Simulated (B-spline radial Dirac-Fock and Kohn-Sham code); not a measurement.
## Subshell photoionisation cross sections of Ra⁶⁺ against photon energy

System: the Ra⁶⁺ ion in the configuration [Xe] 4f14 5d10 6s2 6p2.

Method: a relativistic central-field model (Hartree-Slater potential of the initial state, Latter tail, multipole expansion of the photon field, Dirac-Fock thresholds). Computed with an atomic code on a B-spline grid. Values are in kb per electron; a dash marks an energy below the computed threshold. Values for outer subshells far above threshold carry numerical ripple of a few per cent.

```
hν (eV)    4p3/2     4f7/2       5s     5d5/2        6s
    120        –         –        –         –      30.1
    163        –         –        –      80.1      21.8
    199        –         –        –      34.1      17.7
    600        –       263     15.8      19.5      4.31
   1000     40.3      99.2     8.17      11.5      2.01
   2500     11.9      7.14     2.06      2.40     0.473
   2920     9.14      4.26     1.61      1.72     0.370
   6000     2.37     0.315    0.469     0.295     0.105
   7630     1.43     0.123    0.306     0.151    0.0686
  15000    0.302   0.00748   0.0841    0.0190    0.0188
  23900   0.0928  0.000957   0.0331   0.00397   0.00741
59318.2  0.00723  1.48e-05  0.00455  0.000143   0.00102
  80000  0.00296  3.69e-06  0.00227  4.58e-05  0.000508
 100000  0.00150  1.32e-06  0.00134  1.95e-05  0.000299
```

At 100000 eV the multipoles beyond E1 give 32.2 % of 4p3/2, 70.1 % of 4f7/2, 12.0 % of 5s, 54.2 % of 5d5/2, 12.1 % of 6s.
